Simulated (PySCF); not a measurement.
The PySCF input:
```python
from pyscf import gto, scf, solvent

mol = gto.Mole()
mol.atom = '''
    C    -0.000000   -0.000000   -0.479965
    C     0.000000    0.000000    0.746059
    H    -0.000000   -0.000000   -1.596566
'''
mol.basis = 'def2-svpd'
mol.charge = -1
mol.spin = 0
mol.verbose = 4
mol.build()

mf = scf.RHF(mol)
mf = mf.PCM()
mf.with_solvent.method = 'IEF-PCM'
mf.with_solvent.eps = 8.93
mf.with_solvent.vdw_scale = 1.0
mf.kernel()
```

Problem. Give the HOMO-LUMO gap at the level PySCF with HF/def2-SVPD, IEF-PCM(dichloromethane).

Solution. 12.85 eV

Problem. Give the total energy at the level HF/def2-SVPD, IEF-PCM(dichloromethane).

Solution. -76.2556 Eh

Problem. What is the computed Mulliken (on the basis functions themselves) charges in atom order (HF/def2-SVPD, IEF-PCM(dichloromethane))?

Solution. C1 -0.59, C2 -0.31, H3 -0.10. Mulliken charges are unreliable with diffuse functions such as this basis has: here they put more negative charge on the CH carbon than on the terminal carbon, which carries the anion's lone pair.
